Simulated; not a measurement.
Fm+, 99 electrons, occupied as [Rn] 5f12 7s1.

All-electron calculation, scalar-relativistic Kohn-Sham, SCAN, spin-unpolarised, spherical densities, finite nucleus; meta-GGA in the generalised Kohn-Sham scheme; Fermi nuclear charge, rms radius 5.89 fm (estimated from 0.836 A^(1/3) + 0.57 fm). Program: a radial shooting solver on a logarithmic mesh with Libxc functionals.

Energy parts (eV):
total: -944169.99
kinetic: 1153684.28
electron-nucleus: -2429523.10
Hartree: 346680.41
exchange-correlation: -15011.59

Orbitals (lengths in bohr, moments of r in powers of bohr; <r^-3> diverges for s and p1/2; r(90%) holds 90 % of the orbital's charge):
1s: occ. 2; eigenvalue (eV) -142712.0; <1/r> 143.8; r(90%) 0.0224
2s: occ. 2; eigenvalue (eV) -27622.49; <1/r> 33.98; r(90%) 0.0789
2p: occ. 6; eigenvalue (eV) -22200.11; <1/r> 26.92; r(90%) 0.0789; <r^-3> 68380
3s: occ. 2; eigenvalue (eV) -7177.034; <1/r> 12.41; r(90%) 0.191
3p: occ. 6; eigenvalue (eV) -5695.574; <1/r> 10.46; r(90%) 0.204; <r^-3> 17160
3d: occ. 10; eigenvalue (eV) -4568.639; <1/r> 9.589; r(90%) 0.193; <r^-3> 1749
4s: occ. 2; eigenvalue (eV) -1927.235; <1/r> 5.433; r(90%) 0.399
4p: occ. 6; eigenvalue (eV) -1443.783; <1/r> 4.672; r(90%) 0.439; <r^-3> 4716
4d: occ. 10; eigenvalue (eV) -1012.336; <1/r> 4.211; r(90%) 0.464; <r^-3> 446.0
4f: occ. 14; eigenvalue (eV) -577.3581; <1/r> 3.868; r(90%) 0.467; <r^-3> 102.7
5s: occ. 2; eigenvalue (eV) -447.7622; <1/r> 2.506; r(90%) 0.799
5p: occ. 6; eigenvalue (eV) -293.3322; <1/r> 2.135; r(90%) 0.911; <r^-3> 1208
5d: occ. 10; eigenvalue (eV) -145.3497; <1/r> 1.797; r(90%) 1.08; <r^-3> 96.73
6s: occ. 2; eigenvalue (eV) -66.4553; <1/r> 1.050; r(90%) 1.80
6p: occ. 6; eigenvalue (eV) -32.1604; <1/r> 0.7959; r(90%) 2.35; <r^-3> 167.7
5f: occ. 12; eigenvalue (eV) -11.9386; <1/r> 1.212; r(90%) 1.81; <r^-3> 11.37
7s: occ. 1; eigenvalue (eV) -9.5299; <1/r> 0.3591; r(90%) 5.09

The highest occupied level is 7s at -9.530 eV. Summed over all electrons, <r^2> = 67.16 bohr^2, which gives a Langevin (diamagnetic) susceptibility term of -53.2 x 10^-6 cm^3/mol. The electron density at the nucleus is 1.367e+07 e/bohr^3 (large components only).

Timing: the run behind this took 0.38 s of wall time on one thread (processor not recorded).
